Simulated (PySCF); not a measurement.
Screening by computed properties: pick the candidate that meets the target.

Species are written as SMILES; each is one conformer at its optimised geometry, gas phase, non-relativistic unless stated; the electronic structure was computed with PySCF and density fitting.

Dipoles, sizes and rotational constants follow the conformer. The torsions of the flexible species, by atom-mapped SMILES:
- `[CH3:1]/[C:2](=[CH:3]\[C:4](=[O:5])[OH:6])[SiH:7]([SiH3:8])[SiH3:9]`: C2–C3–C4–O5 -3°, C1–C2–Si7–Si8 57°, H–O6–C4–C3 180°
- `[CH:1]#[C:2][Si@@:3]([SiH3:4])([O:5][CH3:6])[O:7][SiH2:8][CH3:9]`: C2–Si3–O5–C6 -66°, C2–Si3–O7–Si8 65°, Si3–O7–Si8–C9 55°
- `[CH:1]#[C:2]/[CH:3]=[C:4](/[C:5]#[N:6])[SiH:7]([CH3:8])[CH3:9]`: C3–C4–Si7–C8 -65°
- `[CH2:1]=[C:2]([F:3])[CH2:4][Si@:5]([CH3:6])([OH:7])[SiH3:8]`: C1–C2–C4–Si5 -111°, C2–C4–Si5–C6 53°, H–O7–Si5–C4 45°
- `[H]/[N:2]=[CH:3]\[C:4]1=[CH:5][C@@:6]2([SiH3:7])[CH:8]=[CH:9][C@@H:10]12`: N2–C3–C4–C5 -173°
- `[CH2:1]=[C:2]1[SiH2:3][C@H:4]1[n:5]1[cH:6][cH:7][cH:8][cH:9]1`: Si3–C4–N5–C6 46°

Task: Wanted: HOMO–LUMO gap below 5.1 eV (PBE0/pcSseg-1) and dipole moment above 2 D (PBE0/pcSseg-1), at GFN2-xTB geometries. Which candidate meets both?
A. `C=C(F)C[Si@](C)(O)[SiH3]`
B. `[C@]12([SiH3])C=C([C@@H]2C=C1)/C=N\[H]`
C. `C#C/C=C(/C#N)[SiH](C)C`
D. `C#C[Si@@]([SiH3])(OC)O[SiH2]C`
E. `C/C(=C\C(=O)O)[SiH]([SiH3])[SiH3]`
F. `C=C1[SiH2][C@H]1n1cccc1`

Result: F. Computed values:
```
                               species  HOMO–LUMO gap  dipole moment
               C=C1[SiH2][C@H]1n1cccc1        5.01 eV         2.25 D
                C#C/C=C(/C#N)[SiH](C)C        5.18 eV         4.22 D
[C@]12([SiH3])C=C([C@@H]2C=C1)/C=N\[H]        5.66 eV         2.62 D
     C/C(=C\C(=O)O)[SiH]([SiH3])[SiH3]        5.99 eV         1.11 D
              C=C(F)C[Si@](C)(O)[SiH3]        7.10 eV         1.60 D
         C#C[Si@@]([SiH3])(OC)O[SiH2]C        7.40 eV         1.29 D
```

Timing: 6 timed runs behind this (PBE0/pcSseg-1 NMR shielding; inputs of 18 to 21 atoms) took 34 s to 2.1 min of wall time each (median 79 s), on one thread of various Arm Neoverse processors. The hosts were shared with other jobs.
